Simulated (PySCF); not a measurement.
Species: Al(CO)F3, CAlF₃O.
Cartesian coordinates in Å at the PBE0-D3(BJ)/def2-SVP level; atoms count from 1:
```
atom  x, y, z in Å
Al1   -0.0508   -0.0006   -0.8199
C2     0.1127   -0.0051    1.3521
O3     0.1533    0.0021    2.4701
F4     1.5666    0.0152   -1.1763
F5    -0.9010    1.4196   -0.9012
F6    -0.8807   -1.4312   -0.9249
```

Theory: PBE0-D3(BJ)/def2-SVP geometry optimisation, gas phase in PySCF 2.14.0.

(1) Which atoms are bound to Al1, and at what distances?

(2) List the angles at Al1.

(3) Describe the arrangement about Al1 in numbers.

(4) What are the other bond lengths?

(5) Give some angles away from the centre.

## Answers

(1) 4 atoms: F4 1.656 Å, F6 1.657 Å, F5 1.657 Å, C2 2.178 Å. The nearest atom not counted as bound is O3, at 3.30 Å.

(2) 
```csv
angle,degrees,distance of the outer atoms (Å)
F4–Al1–F6,118.9,2.85
F4–Al1–F5,118.8,2.85
F5–Al1–F6,118.7,2.85
C2–Al1–F4,98.1,2.92
C2–Al1–F6,95.7,2.86
C2–Al1–F5,95.1,2.85
```

(3) Angles from 95.1° to 118.9°; τ4 = (360° − α − β)/141° = 0.87 with α and β the two widest (0 for a square, 1 for a tetrahedron).

(4) C2–O3 1.119 Å.

(5) Al1–C2–O3 177.7°.

Charge 0, singlet. No frequency check.

Time: 37 s wall. Hardware: x86-64 server, one thread, no GPU (shared host). This is the geometry optimisation.
